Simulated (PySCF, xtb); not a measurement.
C₂H₅O₂, SMILES CC(O)=[OH+], charge +1. One conformer was computed; it need not be the lowest.

Harmonic wavenumbers (cm⁻¹) from GFN2-xTB (xtb) at its own minimum, in rising order: 50, 407, 514, 528, 654, 758, 924, 987, 996, 1077, 1101, 1336, 1375, 1390, 1464, 1532, 2963, 3017, 3057, 3275, 3359.

**Question.** What does B3LYP-D3(BJ)/def2-SVP run with PySCF 2.14.0 give at its own minimum? (Estimate from the structure and the level; the computed values follow.)

**Answer.** 49, 439, 544, 574, 637, 759, 906, 1024, 1048, 1163, 1196, 1369, 1400, 1444, 1578, 1674, 3029, 3124, 3180, 3640, 3708. Paired by order, the mean absolute difference is 85 cm⁻¹ and the zero-point energies are 44.0 and 46.4 kcal/mol.
